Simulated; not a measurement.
Program: an electronic-structure code.

Input file:

```yaml
crystal:
  periodic: [false, false, false]
  atoms:
    - { symbol: Si, position_ang: [-0.68337, -0.830544, 0.945577] }
    - { symbol: Cl, position_ang: [1.007279, 0.162706, 1.751089] }
    - { symbol: H, position_ang: [-0.172891, -1.902043, 0.034101] }
    - { symbol: H, position_ang: [-1.290247, -1.458381, 2.171814] }
    - { symbol: C, position_ang: [-1.783153, 0.425679, 0.161906] }
    - { symbol: H, position_ang: [1.169336, 0.28256, -1.521873] }
    - { symbol: F, position_ang: [0.286755, -0.099277, -1.775442] }
    - { symbol: H, position_ang: [2.045373, 0.721815, 0.056253] }
    - { symbol: O, position_ang: [2.391273, 0.731475, -0.878292] }
    - { symbol: H, position_ang: [-2.731347, -0.054838, -0.16437] }
    - { symbol: H, position_ang: [-2.019943, 1.254434, 0.860424] }
    - { symbol: H, position_ang: [-1.23797, 0.784166, -0.738468] }
    - { symbol: H, position_ang: [-0.53337, -0.730544, 0.945577] }
basis:
  gaussian: { orbitals: def2-SVP }
hamiltonian:
  xc: lda
neb:
  order_check: false
  images: 5
  f_tol: 0.05
  max_iterations: 8
  max_displacement: 0.02
  optimiser: fire
  final_atoms:
    - { symbol: Si, position_ang: [-0.75199546, -1.24304889, 0.16840076] }
    - { symbol: Cl, position_ang: [1.118624, 1.23281903, 1.76020531] }
    - { symbol: H, position_ang: [-1.53293079, -2.4090287, -0.37340972] }
    - { symbol: H, position_ang: [-0.23858958, -1.53986276, 1.54201576] }
    - { symbol: C, position_ang: [-1.67028067, 0.3463738, 0.00781839] }
    - { symbol: H, position_ang: [2.04774075, 1.32033519, -1.29416415] }
    - { symbol: F, position_ang: [0.57636574, -1.17816837, -0.84251916] }
    - { symbol: H, position_ang: [1.85354096, 0.9838175, 0.57709996] }
    - { symbol: O, position_ang: [2.38334, 0.63093833, -0.68712889] }
    - { symbol: H, position_ang: [-2.58071259, 0.31625356, 0.64571611] }
    - { symbol: H, position_ang: [-1.01186677, 1.16148844, 0.3850888] }
    - { symbol: H, position_ang: [-1.98565927, 0.53802206, -1.03912047] }
    - { symbol: H, position_ang: [1.79242168, -0.15993819, -0.85010069] }
  initial_path: idpp
```

Launched with:

```bash
$ dft run input.yaml --threads 2 --pin off --max-ram 3072MiB --backend cpu --events-out ev --progress --plain --runs-dir out
```

Task: Is this a sound run?

Result: The last atom was typed 0.18 Å from the first. The program accepted the input, but its numbers aren't properties of this system. The run ended unconverged.

```
WARN: NEB end point (image 0): max|allowed force component| = 3.675e3 eV/Å (the criterion of neb.relax_end_points is 1.000e-2). That is over neb.f_tol: it is no minimum, so the barrier can be far off. Relax it first
NEB end point (image 6): max|allowed force component| = 1.557e-2 eV/Å (the criterion of neb.relax_end_points is 1.000e-2)
NEB iter   1: max|band force component| = 1.212e2 eV/Å  barrier→ = 0.0000 eV  barrier← = 456.4847 eV  Δτ_max = 0.0200 Å  (1191 SCF iters)
NEB iter   2: max|band force component| = 1.014e2 eV/Å  barrier→ = 0.0000 eV  barrier← = 456.4847 eV  Δτ_max = 0.0200 Å  (259 SCF iters)
NEB iter   3: max|band force component| = 8.463e1 eV/Å  barrier→ = 0.0000 eV  barrier← = 456.4847 eV  Δτ_max = 0.0200 Å  (264 SCF iters)
NEB iter   4: max|band force component| = 7.038e1 eV/Å  barrier→ = 0.0000 eV  barrier← = 456.4847 eV  Δτ_max = 0.0200 Å  (281 SCF iters)
NEB iter   5: max|band force component| = 5.830e1 eV/Å  barrier→ = 0.0000 eV  barrier← = 456.4847 eV  Δτ_max = 0.0200 Å  (285 SCF iters)
NEB iter   6: max|band force component| = 4.809e1 eV/Å  barrier→ = 0.0000 eV  barrier← = 456.4847 eV  Δτ_max = 0.0200 Å  (282 SCF iters)
NEB iter   7: max|band force component| = 3.950e1 eV/Å  barrier→ = 0.0000 eV  barrier← = 456.4847 eV  Δτ_max = 0.0200 Å  (281 SCF iters)
NEB iter   8: max|band force component| = 3.229e1 eV/Å  barrier→ = 0.0000 eV  barrier← = 456.4847 eV  Δτ_max = 0.0200 Å  (281 SCF iters)
Error: NEB band did not converge after 8 iterations: max|band force component| = 3.23e1 eV/Å (threshold 5.0e-2); raise `neb.max_iterations` in a new run, which can start from the last band evaluated (`neb.initial_path`, with `crystal.atoms` and `neb.final_atoms` set to its first and last images), …
```

The LDA/def2-SVP path search behind this (13 atoms in its input) lasted 87 s of wall time on 2 threads of Arm Neoverse V2, with a peak memory of 0.24 GiB. The host was shared, and the program was a development build.
